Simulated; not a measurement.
Reactions of `FC=[CH][GeH3]`.

Isolated molecules relaxed with PBE0-D4/def2-TZVP; ΔE leaves out vibrations. CCSD(T)/CBS adds triple-zeta CCSD(T) − MP2 to the extrapolated MP2 energy (def2 sets, frozen cores). This one scheme is used for every species, atoms too. Double bonds are as drawn, so ΔE can hold a change between cis and trans. Functionals use def2-TZVPP. Open shells (•) are unrestricted, without spin–orbit coupling. Spin–orbit coupling would lower the free atoms: a little for C, F; clearly for Ge. For Br, Ge outer-core shells are correlated without core-valence functions, so the limit isn't a true one: a few kJ/mol of doubt a bond, and 10 to 20 or more in all where bonds break to atoms. Scalar relativity is left out up to krypton. Each species was taken in one conformer, which may not be the lowest.

| reaction | CCSD(T)/CBS(def2) (kcal/mol) |
| --- | --- |
| `F/C=[CH]/[GeH3]` → `[F][GeH]1[CH2][CH2]1` | -16.4 |
| `F/C=[CH]/[GeH3]` + H₂O → `O/C=C\F` + GeH₄ | ? |
| `F/C=[CH]/[GeH3]` + `O[SiH](Cl)Cl` → `Cl[SiH](Cl)[O][GeH3]` + `C=CF` | ? |
| `F/C=[CH]/[GeH3]` + `O[SiH2]S` → `O[SiH2][S][GeH3]` + `C=CF` | -12.9 |
| `F/C=[CH]/[GeH3]` + `O[SiH](O)F` → `O[SiH](F)[O][GeH3]` + `C=CF` | ? |
| `F/C=[CH]/[GeH3]` → 2 C• + F• + Ge• + 5 H• | 755.3 |
| `F/C=[CH]/[GeH3]` + HBr → `[GeH3]/[CH]=C\Br` + H–F | -6.0 |
| `F/C=[CH]/[GeH3]` + `[AlH2][SH]` → `F/C=C/[S][AlH2]` + GeH₄ | 12.8 |
| `F/C=[CH]/[GeH3]` + H₂ → `C=[CH][GeH3]` + H–F | -21.6 |
| `F/C=[CH]/[GeH3]` + `N[SiH3]` → `[SiH3][NH][GeH3]` + `C=CF` | -3.7 |

**Question.** Fill in the missing values. (Best estimate.)

**Answer.** The calculation gave: `F/C=[CH]/[GeH3]` + H₂O → `O/C=C\F` + GeH₄: +16.6 kcal/mol; `F/C=[CH]/[GeH3]` + `O[SiH](Cl)Cl` → `Cl[SiH](Cl)[O][GeH3]` + `C=CF`: -11.6 kcal/mol; `F/C=[CH]/[GeH3]` + `O[SiH](O)F` → `O[SiH](F)[O][GeH3]` + `C=CF`: -10.7 kcal/mol.

Largest T1 diagnostic: 0.013, for `O/C=C\F`.

Wall-clock times of runs on species here (2 to 10 atoms): PBE0-D4/def2-TZVPP single point (21 runs), 0.05 to 8.5 s each on 2 to 4 threads; PBE0-D4/def2-TZVP relaxation (21 runs), 0.15 to 54 s each on 2 to 4 threads; PBE0-D4/def2-TZVP vibrational analysis (15 runs), 0.15 s to 2.5 min each on 2 to 4 threads; CCSD(T)/def2-TZVPP single point (21 runs), 0.1 s to 3.6 min each on 2 to 4 threads, plus one NVIDIA H100 GPU for 2 of the runs. They ran on various AMD EPYC, Arm Neoverse and Intel Xeon processors (where recorded). Some hosts and some GPUs were shared, so the times are rough. The program was a development build.
